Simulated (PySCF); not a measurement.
Zero-point energy (kcal/mol) of eight silicon and germanium compounds: PBE-D3(BJ) beside PBE0-D3(BJ), computed with PySCF for isolated molecules in the bases named; differences from unrounded values. The eight are the first of their class met in an unordered collection, after screening for sound electronic states; none was chosen by its value. Each level has its own optimised geometry.

```json
[
 {"molecule": "C5H12Si, SMILES CCC/C=C\\[SiH3]", "basis": "def2-SVP", "PBE0-D3(BJ)": "95.80", "PBE-D3(BJ)": "92.70", "difference": "-3.10"},
 {"molecule": "C₂H₁₁NSi₃, SMILES [C@H]1([SiH2]CN1[SiH3])[SiH3]", "basis": "def2-SVP", "PBE0-D3(BJ)": "73.57", "PBE-D3(BJ)": "71.00", "difference": "-2.58"},
 {"molecule": "C2H10O2Si2, SMILES C(C[SiH2]O)[SiH2]O", "basis": "def2-SVP", "PBE0-D3(BJ)": "74.05", "PBE-D3(BJ)": "71.62", "difference": "-2.42"},
 {"molecule": "C2H8N2Si2, SMILES N1=C[Si@H]([C@@H]1[SiH3])N", "basis": "def2-SVP", "PBE0-D3(BJ)": "61.15", "PBE-D3(BJ)": "58.95", "difference": "-2.20"},
 {"molecule": "ClFH₃NOSi, SMILES [Si@](N)(F)(O)Cl", "basis": "def2-SVP", "PBE0-D3(BJ)": "28.78", "PBE-D3(BJ)": "27.81", "difference": "-0.97"},
 {"molecule": "C2H9BSi, SMILES CB(C)[SiH3]", "basis": "def2-SVP", "PBE0-D3(BJ)": "63.10", "PBE-D3(BJ)": "61.12", "difference": "-1.99"},
 {"molecule": "Se(Br)(SiH3) (BrH3SeSi), SMILES [SiH3][Se]Br", "basis": "def2-SVP", "PBE0-D3(BJ)": "16.60", "PBE-D3(BJ)": "15.99", "difference": "-0.60"},
 {"molecule": "C3H9NSi2, SMILES CC1=NC[SiH2][SiH2]1", "basis": "def2-SVP", "PBE0-D3(BJ)": "69.12", "PBE-D3(BJ)": "66.68", "difference": "-2.44"}
]
```

PBE-D3(BJ) lies below PBE0-D3(BJ) in 8 and above it in 0 of the eight; the mean signed difference is -2.04 and the largest -3.10 kcal/mol.
